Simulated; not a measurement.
Species: the manganese ion Mn21+. Configuration: [He] 2s2 (the NIST ground configuration). All-electron calculation, scalar-relativistic Kohn-Sham, MS2 meta-GGA, spin-polarised, spherical densities, finite nucleus; meta-GGA in the generalised Kohn-Sham scheme; Fermi nuclear charge, rms radius 3.7057 fm. Program: a radial shooting solver on a logarithmic mesh with Libxc functionals.

Local quantities along the radius. ELF = 1/(1 + alpha^2) is the electron localisation function; alpha = (tau - tau_W)/tau_unif compares the Pauli kinetic energy density with that of the uniform gas (summed over spins). tau is taken from the large components.

r (bohr)    ELF       alpha
0.003585  1.000  0.00002288
0.004343  1.000  0.00003145
0.005263  1.000  0.00004430
0.006377  1.000  0.00006397
0.007726  1.000  0.00009483
0.009362  1.000   0.0001446
0.01134   1.000   0.0002271
0.01374   1.000   0.0003691
0.01665   1.000   0.0006232
0.02018   1.000    0.001100
0.02445   1.000    0.002043
0.02963   1.000    0.004039
0.0359    1.000    0.008604
0.04349   1.000     0.02007
0.0527    0.997     0.05228
0.06386   0.977      0.1547
0.07737   0.787      0.5207
0.09375   0.228       1.839
0.1136    0.047       4.509
0.1376    0.060       3.969
0.1668    0.382       1.273
0.2021    0.930      0.2745
0.2448    0.996     0.05986
0.2967    1.000     0.01300
0.3595    1.000    0.002783
0.4356    1.000   0.0005636
0.5278    1.000   0.0001033
0.6395    1.000  0.00001637
0.7748    1.000   2.136e-06

On this mesh the ELF has minima near r = 0.13 bohr, which separate the shells.

Timing: the calculation behind this took 0.07 s on one thread (processor not recorded).
